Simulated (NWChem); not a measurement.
Molecule: AlH4OF; SMILES of its parts O.[F][AlH2]

```xyz
7

Al     0.6914    -0.2898     0.0090
H      1.4992    -0.3569     1.3718
H      1.3842    -0.1107    -1.4168
F     -0.7964    -1.1163    -0.0022
O     -0.3875     1.4110     0.0735
H     -1.2789     1.0209     0.0703
H     -0.3252     1.9732    -0.7105
```
Atoms are numbered in this order, from 1.

Coordinates come from a PBE0/def2-SVP optimisation. B3LYP is NWChem's, with the RPA form of VWN correlation.

Problem. List the 4 lowest vertical singlet excitations from B3LYP/6-31G* (spherical d), full TDDFT (NWChem).

Solution. 
```
state  energy (eV)  oscillator strength  leading excitation (squared amplitude)
-----  -----------  -------------------  --------------------------------------
S1            6.21                0.001                      HOMO → LUMO (0.99)
S2            7.20                0.001                    HOMO → LUMO+1 (0.98)
S3            8.01                0.168                    HOMO−1 → LUMO (0.98)
S4            8.45                0.000                    HOMO−2 → LUMO (0.63)
```
